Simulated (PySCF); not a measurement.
C3H7F2Ga (SMILES CC[CH2][Ga]([F])[F]), singlet, geometry from GFN2-xTB (such geometries of metal compounds can be far from the true shape), with bond 13-6 at 1.8 times its length.

Here is a job for PySCF.
```python
from pyscf import gto, scf, mcscf, mp
import numpy

mol = gto.M(
    atom='''
Ga    0.09892915   -0.07859962    0.83425323
F    -0.32018561   -0.75896259    2.40530252
F     1.44177438    1.05391385    0.97853268
C    -0.76619354   -0.45443091   -0.99448360
C    -0.05020214    0.34583560   -2.06883598
C    -0.68668981    0.09460589   -3.43345355
H    -1.82009060   -0.18336246   -0.91217023
H    -0.69917975   -1.53003725   -1.16594078
H    -0.09963230    1.41276451   -1.83355355
H     1.00626470    0.06497255   -2.10058212
H    -0.62791283   -0.95901652   -3.69693694
H    -0.16889783    0.66954637   -4.19666396
H    -2.57030202    0.62828850   -3.42702192
''',
    basis='sto-3g',
    verbose=4,
)

mf = scf.RHF(mol)
mf.kernel()
mc = mcscf.CASSCF(mf, 3, 4)
mc.fix_spin_(ss=0.0)
noons, natorbs = mcscf.addons.make_natural_orbitals(mp.MP2(mf).run())
mc.kernel(natorbs)
occ = numpy.linalg.eigvalsh(mc.fcisolver.make_rdm1(mc.ci, mc.ncas, mc.nelecas))[::-1]
ss = mc.fcisolver.spin_square(mc.ci, mc.ncas, mc.nelecas)[0]
print('natural occupations', occ.round(4), ' <S^2>', round(ss, 4))
```

**Question.** Give the natural occupations of the active orbitals at the level CASSCF(4,3)/STO-3G (PySCF).

**Answer.** 2.00, 1.72, 0.28

**Question.** Predict the SCF-reference dipole moment from CASSCF(4,3)/STO-3G.

**Answer.** 1.19 D

**Question.** Predict the SCF-reference HOMO energy from CASSCF(4,3)/STO-3G.

**Answer.** -7.48 eV

**Question.** Give the total energy at the level CASSCF(4,3)/STO-3G.

**Answer.** -2213.131792 Ha

**Question.** Predict the nuclear repulsion energy from CASSCF(4,3)/STO-3G.

**Answer.** 450.2778 Eh

**Question.** Estimate the number of basis functions that CASSCF(4,3)/STO-3G returns for this input.

**Answer.** 50
